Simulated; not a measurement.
Reactions of `[CH3][GeH2][AlH][C]#N`.

Program: an electronic-structure code. Geometries: PBE0-D4/def2-TZVP. ΔE: electronic, gas phase. CCSD(T)/CBS adds triple-zeta CCSD(T) − MP2 to the extrapolated MP2 energy (def2 sets, frozen cores). This one scheme is used for every species. Functionals use def2-TZVPP. For Ge outer-core shells are correlated without core-valence functions, which leaves a few kJ/mol of doubt a bond. Scalar relativity is left out up to krypton. Each species was taken in one conformer, which may not be the lowest.

```csv
reaction,CCSD/CBS(def2) (eV),PBE-D4 (eV)
`[CH3][GeH2][AlH][C]#N` + `C[SiH2]O` → `N#[C][AlH][OH]` + `C[SiH2][GeH2][CH3]`,-0.38,-0.41
`[CH3][GeH2][AlH][C]#N` + H₂ → `N#[C][AlH2]` + `[CH3][GeH3]`,0.04,0.21
`[CH3][GeH2][AlH][C]#N` + `CCCl` → `[CH3][AlH][C]#N` + `[CH3][GeH2][CH2]Cl`,0.04,0.12
`[CH3][GeH2][AlH][C]#N` + `COC=O` → `[CH3][GeH2][O]C=O` + `[CH3][AlH][C]#N`,-1.12,-0.97
`[CH3][GeH2][AlH][C]#N` + `BCCl` → `B[CH2][GeH2][CH3]` + `N#[C][AlH][Cl]`,-2.24,-2.07
`[CH3][GeH2][AlH][C]#N` + CH₃NH₂ → `C[NH][GeH2][CH3]` + `N#[C][AlH2]`,0.26,0.42
`[CH3][GeH2][AlH][C]#N` + `OCS` → `[CH3][GeH2][CH2]S` + `N#[C][AlH][OH]`,-2.03,-1.76
```

Task: Give the CCSD(T)/CBS values in the same order. (Estimate.)

Result: Computed: -0.40, 0.10, 0.03, -1.12, -2.26, 0.27, -2.03 eV.

Largest T1 diagnostic: 0.015, for `COC=O`.

Wall-clock times of runs on species here (2 to 14 atoms): PBE-D4/def2-TZVPP single point (19 runs), 0.1 to 5 s each on 2 to 4 threads, plus one NVIDIA H100 GPU for one of the runs; PBE0-D4/def2-TZVP vibrational analysis (15 runs), 0.15 s to 3.5 min each on 2 to 4 threads. They ran on various AMD EPYC, Arm Neoverse and Intel Xeon processors (where recorded). Some hosts and some GPUs were shared, and the program was a development build.
